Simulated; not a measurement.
Calculated with an electronic-structure code (gas phase, PBE0-D4/def2-TZVP geometries, no zero-point term in ΔE). CCSD(T)/CBS adds triple-zeta CCSD(T) − MP2 to the extrapolated MP2 energy (def2 sets, frozen cores). This one scheme is used for every species. Functionals use def2-TZVPP. B3LYP here is the variant with VWN-RPA as its local correlation; programs differ in this. For Ge outer-core shells are correlated without core-valence functions, which leaves a few kJ/mol of doubt a bond. Scalar relativity is left out up to krypton. One conformer a species, not always the lowest.

Consider the ligand exchange at a Ge–N bond: `[CH3][GeH]([F])[N]=C=O` + NH₃ → `[CH3][GeH]([NH2])[F]` + `N=C=O`.

`[CH3][GeH]([F])[N]=C=O`:

```xyz
10

C    -1.493    0.370   -0.786
Ge   -0.186   -0.586    0.249
F     0.504   -1.828   -0.752
N     1.186    0.552    0.643
C     2.359    0.525    0.904
O     3.492    0.579    1.161
H    -1.890    1.203   -0.204
H    -1.019    0.758   -1.687
H    -2.310   -0.295   -1.066
H    -0.643   -1.277    1.538
```

NH₃:

Cartesian coordinates in Å:
```
N -0.168 -0.099 0.203
H -0.506 0.780 -0.169
H 0.773 0.063 0.540
H -0.099 -0.744 -0.574
```

`[CH3][GeH]([NH2])[F]`:

Z-matrix (Å, degrees):
```
C
Ge 1 1.931
H 1 1.090 2 110.0
H 1 1.091 2 109.7 3 119.4
H 1 1.090 2 110.3 3 -120.6
N 2 1.817 1 110.4 3 -177.0
F 2 1.757 1 105.4 3 -57.5
H 2 1.534 1 117.1 3 58.4
H 6 1.010 2 115.9 1 52.1
H 6 1.010 2 115.8 1 -177.9
```

`N=C=O`:

```xyz
4

N     0.124   -0.184    0.733
C    -0.169   -0.144   -0.439
O    -0.495   -0.238   -1.549
H     0.540    0.566    1.254
```

```
             level  ΔE (kJ/mol)  difference from CCSD(T)/CBS
            B97M-V         37.4                          1.7
          B3LYP-D4         35.0                         -0.7
        r2SCANh-D4         34.5                         -1.2
        r2SCAN0-D4         36.1                          0.4
           ωB97M-V         34.1                         -1.6
            B2PLYP         35.7                          0.0
          PBE-QIDH         37.3                          1.6
            r2SCAN         32.9                         -2.8
       HF/def2-SVP         46.4                         10.7
     CCSD/def2-SVP         37.3                          1.6
     HF/def2-TZVPP         46.2                         10.5
   CCSD/def2-TZVPP         38.4                          2.7
     HF/def2-QZVPP         46.7                         11.0
SCS-MP2/def2-QZVPP         39.0                          3.3
     MP2/CBS(def2)         37.4                          1.7
    CCSD/CBS(def2)         36.5                          0.8
       CCSD(T)/CBS         35.7                            0
```

Largest T1 diagnostic among the species: 0.018.

In def2-TZVPP, CCSD(T) changes the Hartree–Fock value by −8.6 kJ/mol (the triples alone add −0.8 kJ/mol) and MP2 changes it by −7.0 kJ/mol. Leaving LDA and LC-ωPBE aside and taking each functional with its dispersion term where it has one, the values, not all of them listed here, spread over 10.1 kJ/mol, from PBE-D4 to BHLYP-D4. LDA lies −4.7 kJ/mol from PBE without D4.

CCSD(T)/CBS has its own doubt, a few kJ/mol and more with outer-core shells, so smaller differences from it don't rank the levels.

Wall times of runs on species here (4 to 10 atoms): LC-wPBE/def2-TZVPP single point (2 runs), 0.75 to 2.3 s each on 2 to 4 threads; BHLYP-D4/def2-TZVPP single point (4 runs), 0.97 to 3.8 s each on 2 to 4 threads; r2SCANh-D4/def2-TZVPP single point (4 runs), 1.2 to 6 s each on 2 to 4 threads; B97M-V/def2-TZVPP single point (4 runs), 1.2 to 10 s each on 2 to 4 threads; CCSD(T)/def2-QZVPP single point (2 runs), 10 to 28 s each on 2 threads; CCSD(T)/def2-TZVPP single point (4 runs), 1.6 s to 6.2 min each on 2 to 4 threads. They ran on various AMD EPYC and Arm Neoverse processors (where recorded). Some hosts were shared with other jobs. The program was a development build.
